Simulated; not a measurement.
A made-up structure of C2H3SSi (charge -1), singlet:

C1  (0.253, -2.393, 1.388)
C2  (0.788, -1.354, 0.960)
S3  (1.496, 0.076, 0.364)
Si4  (-0.300, 0.766, -0.504)
H5  (-0.815, -0.161, -1.548)
H6  (2.731, 0.475, 0.773)
H7  (-0.051, 2.093, -1.168)
(Å)

It is relaxed with PBE-D4/def2-SVPD and then PBE0-D4/def2-TZVPD. Atoms count as bonded within 1.22 times the sum of their covalent radii (H–H: 0.88 Å). The end point is not checked to be a true minimum.

Problem. Does its bonding change? (A judgement: the text doesn't fix the answer.)

Solution. The calculation gives: No: no bond forms or breaks.

Where it ends: The first stage lowers the energy by 2.14 eV in 10 steps. It ends as C₂H₃SSi ([C][C][SH][SiH2]), total charge -1:
C1  (0.740, -2.543, 1.757)
C2  (0.963, -1.526, 1.076)
S3  (1.314, -0.304, -0.011)
Si4  (-0.534, 1.079, -0.445)
H5  (-0.820, 0.243, -1.697)
H6  (1.931, 0.612, 0.775)
H7  (0.508, 1.941, -1.190)
(Å)

Labels in which every atom is bracketed show which atoms are joined, not bond orders.

For scale, one of the runs: PBE0-D4/def2-TZVPD relaxation, 190 basis functions, launched by `dft run in.yaml --threads 2 --pin off --events-out ev --progress --plain --max-ram 4352MiB`. The run took about 49 s on 2 CPU threads of an Arm Neoverse V2 (shared host).
